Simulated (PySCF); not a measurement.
# NMR parameters from quadrupole coupling constants

(GeH3)3P, Ge₃H₉P.
Structure used (PBE0-D3(BJ)/def2-SVP), in Å, numbered top down from 1:
```
atom  x, y, z in Å
Ge1    1.9772   -0.7367    0.2295
P2     0.1665    0.1904   -0.8923
Ge3   -0.2276    1.9405    0.5843
Ge4   -1.4504   -1.2584   -0.0650
H5     1.6994   -0.9246    1.7355
H6     2.2848   -2.1039   -0.4070
H7     3.1843    0.2004    0.0465
H8    -0.2784    1.4681    2.0521
H9     0.9047    2.9698    0.4183
H10   -1.5727    2.5882    0.2095
H11   -2.8331   -0.7143   -0.4667
H12   -1.3814   -1.3962    1.4703
H13   -1.2327   -2.6383   -0.7112
```

Computed at PBE0/pcSseg-1 (PySCF, non-relativistic):

```
atom                    environment  nucleus  spin I   Q (b)  CQ = χzz (MHz)      η
 Ge1  germanium bonded to P and 3 H     73Ge     9/2  -0.196         -33.958  0.025
```

Q: At 18.8 T, set νQ = 3|CQ|/[2I(2I − 1)] beside the Larmor frequency (|g| × 7.62259 MHz/T × B; g(73Ge) = −0.19544), and give PQ = |CQ|√(1 + η²/3).

A: 
| atom | PQ (MHz) | νQ (MHz) | ν0 (MHz) | νQ/ν0 |
| --- | --- | --- | --- | --- |
| Ge1 | 33.96 | 1.415 | 28.01 | 0.051 |

For Ge1: PQ = 33.96 × 1.0001, νQ = 33.96 × 0.0417, ν0 = 1.4897 MHz/T × 18.8 T.

Q: For half-integer spins with νQ below a tenth of ν0, find the second-order shift of the centre of gravity of the central transition at 18.8, 23.5 and 28.2 T.

A: δ = −(3/40)(PQ/ν0)² [I(I + 1) − 3/4]/[I²(2I − 1)²], in ppm:

```json
{"site": "73Ge at Ge1", "18.8 T": "-2040", "23.5 T": "-1310", "28.2 T": "-908"}
```

Solvent, lattice and vibrations would change these gradients. Isolated species at its PBE0-D3(BJ)/def2-SVP geometry, gas phase. The calculation is non-relativistic, for germanium too. These gradients aren't converged with respect to the basis.

These values come from a run that also computed NMR shieldings. Hardware: Intel Xeon Platinum 8259CL at 2.50 GHz, one thread (shared host). Cost: 42 s of wall time, 1.3 GiB resident at most.
